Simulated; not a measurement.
Reactions of CH$_{5}$Cl$_{2}$NSi (`CN[SiH](Cl)Cl`).

Gas-phase electronic energies from the program, PBE0-D4/def2-TZVP geometries. CBS: MP2 limit from def2 TZ/QZ plus the TZ coupled-cluster correction, frozen cores. This one scheme is used for every species, atoms too. For atomizations the MP2-based limit and the directly extrapolated one differ by several kJ/mol either way, and by 10 to 25 for some Ge, Se and Sn compounds, so smaller differences from it don't rank the levels. DFT in def2-TZVPP. No spin–orbit coupling; open shells (•) take unrestricted orbitals. Spin–orbit coupling would lower the free atoms: a little for C, Cl, Si. Bonds to Ge are less sure, by a few kJ/mol each and by 10 to 20 or more in all where they break to atoms, as the def2 sets lack core-valence functions. Scalar relativity is left out up to krypton. Each species was taken in one conformer, which may not be the lowest.

```csv
reaction,ωB97M-V (kcal/mol),MP2/CBS(def2) (kcal/mol),HF/CBS(def2) (kcal/mol),PBE-D4 (kcal/mol)
`CN[SiH](Cl)Cl` → C• + 2 Cl• + 5 H• + N• + Si•,846.7,857.8,614.4,853.4
`CN[SiH](Cl)Cl` → `N[SiH2]C(Cl)Cl`,65.4,66.3,70.4,62.2
`CN[SiH](Cl)Cl` → `Cl[Si]Cl` + CH₃NH₂,50.1,56.8,52.0,47.6
`CN[SiH](Cl)Cl` + H₂ → `CN[SiH2]Cl` + HCl,20.2,22.4,15.8,19.9
`CN[SiH](Cl)Cl` + `[SiH3]Cl` → `Cl[SiH2][SiH](Cl)Cl` + CH₃NH₂,19.7,20.1,22.1,13.9
`CN[SiH](Cl)Cl` + H₂S → `CN[SiH](S)Cl` + HCl,9.2,8.6,11.9,7.4
`CN[SiH](Cl)Cl` → `C[NH]`• + `Cl[SiH]Cl`•,108.1,116.2,78.6,100.5
`CN[SiH](Cl)Cl` + `C=C[SiH2][S][GeH3]` → `C=C[SiH2]S[SiH](Cl)Cl` + `C[NH][GeH3]`,13.5,12.3,16.3,12.0
```

Problem. Give the CCSD(T)/CBS values in the same order. (Best estimate.)

Solution. The calculation gave: 842.3, 64.8, 52.4, 19.9, 18.5, 8.6, 109.0, 13.0 kcal/mol.

Largest T1 diagnostic: 0.013, for `C[NH]`•.

Wall-clock times of runs on species here (2 to 13 atoms): PBE-D4/def2-TZVPP single point (16 runs), 0.1 to 3.6 s each on 2 to 4 threads, plus one NVIDIA H100 GPU for 2 of the runs; PBE0-D4/def2-TZVP vibrational analysis (13 runs), 0.15 s to 2.8 min each on 2 to 4 threads, plus one NVIDIA H100 GPU for one of the runs. They ran on various AMD EPYC, Arm Neoverse and Intel Xeon processors (where recorded). Some hosts and some GPUs were shared, so the times are rough. The program was a development build.
